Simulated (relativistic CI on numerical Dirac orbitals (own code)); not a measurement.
**One change at a time: Og XCII**

Base calculation: Dirac-Coulomb-Breit CI, KLI orbitals optimised for each configuration, model QED, unscaled Slater integrals.

CI space (outside the closed core [Ne]): 3s²3p⁶3d⁹, 3s²3p⁵3d¹⁰, 3s3p⁶3d¹⁰, 3s²3p⁶3d⁸4s, 3s²3p⁶3d⁸4p, 3s²3p⁶3d⁸4d, 3s²3p⁶3d⁷4s², 3s²3p⁵3d⁹4s, 3s²3p⁴3d¹⁰4s, 3s²3p⁶3d⁸4f, 3s²3p⁶3d⁷4s4p, 3s²3p⁴3d¹⁰4p, 3s²3p⁵3d⁹4p, 3s²3p⁶3d⁷4s4d, 3s²3p⁴3d¹⁰4d, 3s²3p⁶3d⁷4p². Levels of other configurations are missing.

Variants: (1) P86 correlation estimate; (2) one mean potential for all configurations. Shifts of the energy above 3s²3p⁶3d⁹ ²D5/2, in eV, for the lowest level and the first level of each name with at least 55 % of one term (blank where a level changes its place among those of its configuration and J or its character, or is not in the variant):

```
             Level     Base   Δ(1)   Δ(2)
   3s²3p⁶3d⁹ ²D5/2     0.00   0.00   0.00
   3s²3p⁶3d⁹ ²D3/2   607.48   0.00  -0.02
 3s²3p⁵3d¹⁰ ²P°3/2  1336.44  +0.37  -1.34
 3s²3p⁶3d⁸4s ⁴F9/2  4301.03  +1.42  -2.28
 3s²3p⁶3d⁸4s ²F7/2  4308.12  +1.42  -2.29
 3s²3p⁶3d⁸4s ²S1/2  4363.05  +1.42  -2.34
3s²3p⁶3d⁸4p ²P°1/2  4572.02  +1.46  -3.01
 3s²3p⁶3d⁸4s ⁴F7/2  4909.59  +1.42  -1.89
 3s²3p⁶3d⁸4s ⁴F5/2  4912.02  +1.42  -1.89
 3s²3p⁶3d⁸4s ²G9/2  4933.18  +1.42  -1.89
 3s²3p⁶3d⁸4s ²G7/2  4935.74  +1.42  -1.89
 3s²3p⁶3d⁸4s ²P1/2  4944.75  +1.42  -1.92
 3s²3p⁵3d¹⁰ ²P°1/2  5106.20  +0.37  -1.39
3s²3p⁶3d⁸4p ²H°9/2  5141.56  +1.46  -2.13
 3s²3p⁶3d⁸4s ⁴F3/2  5529.29  +1.42  -1.49
   3s3p⁶3d¹⁰ ²S1/2  5593.75  +0.67  -1.54
3s²3p⁵3d⁹4s ⁴F°9/2  5600.62  +1.79  -4.27
3s²3p⁵3d⁹4s ²F°7/2  5612.57  +1.79  -4.23
3s²3p⁵3d⁹4s ⁴D°7/2  5650.56  +1.79  -4.25
3s²3p⁵3d⁹4s ²P°1/2  5675.45  +1.79  -4.32
3s²3p⁵3d⁹4s ²P°3/2  5676.45  +1.79  -4.33
 3s²3p⁵3d⁹4p ²D3/2  5883.48  +1.84  -4.57
```

At this charge energies of transitions that change n are usually good to better than 1 %, and those within a shell (Δn = 0) to a few per cent.

Ionisation energy from the two ground configurations alone: base 14192.5 eV.

LS names give the leading component of a level, which can be under half, so a name can repeat, a term be missing and a line seem to break the LS rules.

Run times: 3 timed runs behind this took 0.86 to 0.99 s of wall time each, on one thread (processor not recorded).
